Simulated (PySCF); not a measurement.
Protons, H atoms and electrons added to or taken from c1ccsc1. Gas-phase values, no solvent. One relaxed conformer stands for each flexible species; it need not be the lowest. Strings in code marks are SMILES.

The four lowest singlet excitations (Tamm–Dancoff). Computed with PBE-D3(BJ)/def2-TZVP // B3LYP-D3(BJ)/def2-TZVP in PySCF. Excitations are Tamm–Dancoff values on a coarser integration grid. The basis has no diffuse functions, so Rydberg states are missing or too high.

```csv
state,energy (eV),wavelength (nm),oscillator strength
S1,4.59,270,0.027
S2,5.28,235,0.000
S3,5.95,208,0.041
S4,6.41,193,0.074
```

### Question
Identify which member gives these states.
A) `c1cc[sH+]c1` (not the most basic site)
B) `C1=CS[CH+]C1` (not the most basic site)
C) `C1=CSC[CH+]1`

### Answer
A, `c1cc[sH+]c1` (not the most basic site)
